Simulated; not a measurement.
A geometry relaxed with B3LYP-D3(BJ)/def2-TZVP run with an electronic-structure code, charge 0, multiplicity 1:

```xyz
8

B      2.5740    -0.3047     0.3086
B      1.1055     0.1279     0.1668
B     -0.3798     0.5630     0.0222
B     -1.7684    -0.2882     0.2219
H      3.6955    -0.6276     0.4143
H     -0.6114     1.7068    -0.2881
H     -2.3284    -0.3241     1.2770
H     -2.2872    -0.8531    -0.6944
```

Write the SMILES and the bond lengths and angles.

`B=BBB`
Bonded distances (Å): B1–B2 1.537, B1–H5 1.172, B2–B3 1.554, B3–B4 1.641, B3–H6 1.208, B4–H7 1.195, B4–H8 1.195. Angles (°): B2–B1–H5 179.6, B1–B2–B3 179.9, B2–B3–B4 130.7, B2–B3–H6 118.2, B4–B3–H6 111.1, B3–B4–H7 121.3, B3–B4–H8 121.3, H7–B4–H8 117.4.
